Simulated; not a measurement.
Results of a calculation; reference values are marked as such.
Th III, configuration [Rn] 5f1 6d1. Level of theory: scalar-relativistic Kohn-Sham, PBEsol, spin-polarised, spherical densities, finite nucleus; open shells are filled with parallel spins first (spin-orbit coupling, left out, can overturn this in heavy ions); Fermi nuclear charge, rms radius 5.7848 fm (a radial shooting solver on a logarithmic mesh with Libxc functionals).

Local quantities along the radius. ELF = 1/(1 + alpha^2) is the electron localisation function; alpha = (tau - tau_W)/tau_unif compares the Pauli kinetic energy density with that of the uniform gas (summed over spins); 4 pi r^2 rho is in e/bohr. tau is taken from the large components.

r (bohr)	ELF	alpha	4 pi r^2 rho
0.0008884	1.000	0.02044	16.75
0.001034	1.000	0.02167	20.53
0.001214	0.999	0.02327	25.32
0.001413	0.999	0.02515	30.73
0.001645	0.999	0.02749	37.06
0.001915	0.999	0.03043	44.37
0.002247	0.999	0.03439	53.16
0.002616	0.998	0.03929	62.50
0.003046	0.998	0.04574	72.66
0.003574	0.997	0.05490	83.97
0.004161	0.996	0.06692	94.88
0.004844	0.993	0.08378	105.4
0.005684	0.988	0.1096	115.3
0.006617	0.979	0.1462	122.7
0.007703	0.961	0.2018	127.5
0.008968	0.924	0.2876	129.1
0.01052	0.844	0.4294	127.4
0.01225	0.713	0.6338	123.2
0.01426	0.546	0.9119	118.0
0.01674	0.399	1.226	114.1
0.01949	0.337	1.402	114.5
0.02268	0.360	1.334	121.0
0.02662	0.466	1.071	134.6
0.03099	0.602	0.8136	151.4
0.03608	0.705	0.6464	167.0
0.042	0.744	0.5871	175.3
0.04929	0.703	0.6496	172.0
0.05738	0.578	0.8552	159.2
0.0668	0.419	1.178	144.7
0.07839	0.350	1.361	138.7
0.09126	0.432	1.146	146.7
0.1062	0.594	0.8269	161.4
0.1247	0.701	0.6535	168.0
0.1451	0.676	0.6927	154.5
0.169	0.502	0.9956	127.4
0.1967	0.318	1.463	105.2
0.2308	0.356	1.346	102.8
0.2687	0.568	0.8726	114.3
0.3128	0.704	0.6477	119.1
0.3671	0.693	0.6651	103.1
0.4274	0.543	0.9181	75.37
0.4975	0.349	1.366	51.83
0.5839	0.347	1.371	40.18
0.6797	0.541	0.9203	36.58
0.7913	0.657	0.7232	32.25
0.9212	0.595	0.8258	25.00
1.081	0.427	1.158	17.25
1.258	0.351	1.360	12.37
1.465	0.442	1.123	9.729
1.719	0.611	0.7984	7.738
2.002	0.668	0.7051	5.708
2.33	0.589	0.8358	3.659
2.734	0.382	1.271	1.947
3.183	0.182	2.123	0.9315
3.706	0.072	3.585	0.4017
4.314	0.028	5.875	0.1596
5.063	0.010	10.09	0.05446
5.894	0.003	18.88	0.01670
6.861	0.001	42.57	0.004009
8.052	0.000	128.8	0.0006302

On this mesh the ELF has minima near r = 0.019, 0.078, 0.20, 0.58, 1.3 bohr, which separate the shells, and maxima near 0.042 (0.74), 0.12 (0.70), 0.31 (0.70), 0.79 (0.66), 2.0 (0.67).

Timing: the run behind this took 0.43 s (wall time) on one thread (processor not recorded).
